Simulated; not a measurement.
Ideal-gas functions of `[OH][Al]([SH])[CH2]F` at 500 K and 1 bar, from a frequency run at PBE0-D4/def2-TZVP.

Molar mass 110.09 g/mol, point group Cs (symmetry number 1), electronic degeneracy 1, moments of inertia 101.798, 313.393, 412.091 u Å². Harmonic wavenumbers (cm⁻¹, unscaled): 20, 97, 169, 187, 207, 272, 317, 462, 582, 597, 651, 653, 896, 1058, 1246, 1284, 1456, 2712, 3019, 3064, 3979.

Use S(trans) = R[1.5 ln M + 2.5 ln T − 1.1517]; rotational temperatures θ = 24.2544 K / I; S(rot) = R[ln(√π/σ · √(T³/θAθBθC)) + 1.5]; for each mode x = 1.438777 ν̃/T, S = R[x/(eˣ − 1) − ln(1 − e⁻ˣ)] and H = RT x/(eˣ − 1); 1 cm⁻¹ = 0.0119627 kJ/mol; R = 8.31446 J/(mol·K).

Q: By hand: the entropy, in J/(mol·K).

A: Translation 178.2. Rotation: θ = 0.2383, 0.0774, 0.0589 K, giving 123.1. Vibration, mode by mode: 32.05, 18.95, 14.39, 13.57, 12.74, 10.56, 9.36, 6.53, 4.94, 4.77, 4.21, 4.19, 2.42, 1.67, 1.08, 0.99, 0.66, 0.03, 0.01, 0.01, 0.00, in all 143.2. Electronic 0.0. Sum 444.5 J/(mol·K).

Q: By hand: H − E and G − E in kJ/mol, counted from the electronic energy.

A: Zero-point energy ½ × 22928 × 0.0119627 = 137.1; thermal vibration 32.9; translation, rotation and pV give 4 RT = 16.6. H − E = 186.6 kJ/mol, and G − E = 186.6 − 500 × 444.5/1000 = -35.7 kJ/mol.

Vibration gives 32 % of the entropy, 51.0 J/(mol·K) of it from the modes under 150 cm⁻¹: soft modes count most, and the harmonic formula is weakest for them. The sum counts one conformer and one mirror image; others add a mixing term.

Wall times of runs on this molecule (9 atoms): PBE0-D4/def2-TZVP relaxation, 39 s; PBE0-D4/def2-TZVP vibrational analysis, 92 s. They ran on 4 threads of Intel Xeon at 2.6 GHz. The hosts were shared, and the program was a development build.
